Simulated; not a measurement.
## Group exchange: C2H6S + C2H4Si → C2H8SSi + C2H2

Species: C2H6S (ethanethiol) `CCS`, singlet; C2H4Si `C#C[SiH3]`, singlet; C2H8SSi `CCS[SiH3]`, singlet; C2H2 (acetylene) `C#C`, singlet. The partners trade H for SiH3: S–H and C–SiH3 bonds give way to S–SiH3 and C–H.

Shapes, held fixed at every level: PBE0-D4/def2-TZVP. Flexible molecules stand in one conformer, not always the lowest. Programs: an electronic-structure code. The zero-point and thermal change to 298 K, harmonic and unscaled (PBE0-D4/def2-TZVP), is +4.2 kJ/mol.

```tsv
level	kind	ΔH(298 K) (kJ/mol)	less CCSD(T)/CBS estimate	core time (sum over the molecules)
PBE-D4/def2-TZVPP	GGA	-15.8	-0.8	21 s
r2SCAN0-D4/def2-TZVPP	global hybrid	-15.2	-0.2	38 s
wB97M-V/def2-TZVPP	range-separated hybrid	-14.3	+0.7	78 s
CCSD/def2-SVP	coupled cluster or CI	-7.3	+7.7	–
CCSD(T)/def2-TZVPP	coupled cluster or CI	-11.5	+3.5	85 s
CCSD/def2-TZVPP	coupled cluster or CI	-10.3	+4.7	–
CCSD(T)/CBS estimate	coupled cluster or CI	-15.0	0.0	3.4 min
```

The highest level, CCSD(T)/CBS estimate, gives ΔH(298 K) = -15.0 kJ/mol; the levels span -15.8 to -7.3. The column of differences is taken from that level and isn't an error. No measured value is set beside it here. The CBS estimate extrapolates MP2 from def2-TZVPP and def2-QZVPP and adds CCSD(T) − MP2 in the triple-zeta set, cores frozen. Core time is wall time times threads, on shared x86 and Arm servers, and rough.

Cost: 24 of the runs behind this (inputs of 4 to 12 atoms) needed 0.25 s to 6.6 min of wall time each (median 3.8 s), on 2 to 4 threads of Intel Xeon Platinum 8259CL (where recorded), plus one NVIDIA H100 GPU for one of the runs. Some hosts and some GPUs were shared, so the times are rough. The program was a development build.
